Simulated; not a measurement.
Reactions of Cl$_{3}$HSeSn (`[Cl][Sn]([Cl])([Cl])[SeH]`).

Program: an electronic-structure code. Geometries: PBE0-D4/def2-TZVP. ΔE: electronic, gas phase. CCSD(T)/CBS is the MP2 limit (def2-TZVPP, def2-QZVPP) plus CCSD(T) − MP2 in def2-TZVPP, frozen cores. This one scheme is used for every species. DFT in def2-TZVPP. Open shells (•) are unrestricted, without spin–orbit coupling. Elements past krypton have def2 core potentials. For Br, Ga, I, Se, Sn outer-core shells are correlated without core-valence functions, which leaves a few kJ/mol of doubt a bond. Scalar relativity is left out up to krypton. Each species was taken in one conformer, which may not be the lowest.

```json
{"reaction": "`[Cl][Sn]([Cl])([Cl])[SeH]` + HBr → `[Cl][Sn]([Cl])([Cl])[Br]` + H₂Se", "HF/CBS(def2) (kJ/mol)": "-24", "ωB97X-V (kJ/mol)": "-15", "r2SCAN-D4 (kJ/mol)": "-13", "PBE-D4 (kJ/mol)": "-9"}
{"reaction": "`[Cl][Sn]([Cl])([Cl])[SeH]` + `[CH3][AlH][CH]=N` → `[CH3][AlH][C](=N)[SeH]` + `[Cl][SnH]([Cl])[Cl]`", "HF/CBS(def2) (kJ/mol)": "98", "ωB97X-V (kJ/mol)": "81", "r2SCAN-D4 (kJ/mol)": "70", "PBE-D4 (kJ/mol)": "68"}
{"reaction": "`[Cl][Sn]([Cl])([Cl])[SeH]` + NH₃ → `[NH2][Sn]([Cl])([Cl])[Cl]` + H₂Se", "HF/CBS(def2) (kJ/mol)": "72", "ωB97X-V (kJ/mol)": "71", "r2SCAN-D4 (kJ/mol)": "77", "PBE-D4 (kJ/mol)": "80"}
{"reaction": "`[Cl][Sn]([Cl])([Cl])[SeH]` + CH₃OH → `C[O][Sn]([Cl])([Cl])[Cl]` + H₂Se", "HF/CBS(def2) (kJ/mol)": "59", "ωB97X-V (kJ/mol)": "55", "r2SCAN-D4 (kJ/mol)": "59", "PBE-D4 (kJ/mol)": "64"}
{"reaction": "`[Cl][Sn]([Cl])([Cl])[SeH]` + CH₃OH → `C[O][Sn]([Cl])([Cl])[SeH]` + HCl", "HF/CBS(def2) (kJ/mol)": "72", "ωB97X-V (kJ/mol)": "57", "r2SCAN-D4 (kJ/mol)": "58", "PBE-D4 (kJ/mol)": "59"}
{"reaction": "`[Cl][Sn]([Cl])([Cl])[SeH]` + HI → `[Cl][Sn]([Cl])([Cl])[I]` + H₂Se", "HF/CBS(def2) (kJ/mol)": "-29", "ωB97X-V (kJ/mol)": "-24", "r2SCAN-D4 (kJ/mol)": "-23", "PBE-D4 (kJ/mol)": "-21"}
{"reaction": "`[Cl][Sn]([Cl])([Cl])[SeH]` + `N[SiH2]F` → `N[SiH](F)[SeH]` + `[Cl][SnH]([Cl])[Cl]`", "HF/CBS(def2) (kJ/mol)": "18", "ωB97X-V (kJ/mol)": "14", "r2SCAN-D4 (kJ/mol)": "14", "PBE-D4 (kJ/mol)": "17"}
{"reaction": "`[Cl][Sn]([Cl])([Cl])[SeH]` + `[CH3][GaH][Cl]` → `[CH3][Ga]([Cl])[SeH]` + `[Cl][SnH]([Cl])[Cl]`", "HF/CBS(def2) (kJ/mol)": "-38", "ωB97X-V (kJ/mol)": "-34", "r2SCAN-D4 (kJ/mol)": "-34", "PBE-D4 (kJ/mol)": "-30"}
{"reaction": "`[Cl][Sn]([Cl])([Cl])[SeH]` → `[SeH]`• + `[Cl][Sn]([Cl])[Cl]`•", "HF/CBS(def2) (kJ/mol)": "170", "ωB97X-V (kJ/mol)": "268", "r2SCAN-D4 (kJ/mol)": "253", "PBE-D4 (kJ/mol)": "254"}
{"reaction": "`[Cl][Sn]([Cl])([Cl])[SeH]` + BH₃ → `B[SeH]` + `[Cl][SnH]([Cl])[Cl]`", "HF/CBS(def2) (kJ/mol)": "-9", "ωB97X-V (kJ/mol)": "-22", "r2SCAN-D4 (kJ/mol)": "-26", "PBE-D4 (kJ/mol)": "-28"}
```

Question: Give the CCSD(T)/CBS values in the same order. (Best estimate.)

Answer: Computed: -12, 86, 78, 60, 55, -26, 20, -32, 286, -17 kJ/mol.

Largest T1 diagnostic: 0.015, for `[Cl][Sn]([Cl])[Cl]`•.

Wall times of runs on species here (2 to 11 atoms): PBE-D4/def2-TZVPP single point (23 runs), 0.25 to 6.5 s each on 2 to 4 threads, plus one NVIDIA H100 GPU for one of the runs; r2SCAN-D4/def2-TZVPP single point (23 runs), 0.6 to 12 s each on 2 to 4 threads, plus one NVIDIA H100 GPU for one of the runs; wB97X-V/def2-TZVPP single point (23 runs), 0.6 to 23 s each on 2 to 4 threads, plus one NVIDIA H100 GPU for one of the runs; MP2/def2-QZVPP single point (14 runs), 7.5 to 34 s each on 2 to 4 threads, plus one NVIDIA H100 GPU for 2 of the runs; PBE0-D4/def2-TZVP relaxation (23 runs), 0.65 to 91 s each on 2 to 4 threads, plus one NVIDIA H100 GPU for one of the runs; PBE0-D4/def2-TZVP vibrational analysis (21 runs), 1.5 s to 8.9 min each on 2 to 4 threads. They ran on various AMD EPYC, Arm Neoverse and Intel Xeon processors (where recorded). Some hosts and some GPUs were shared with other jobs. The program was a development build.
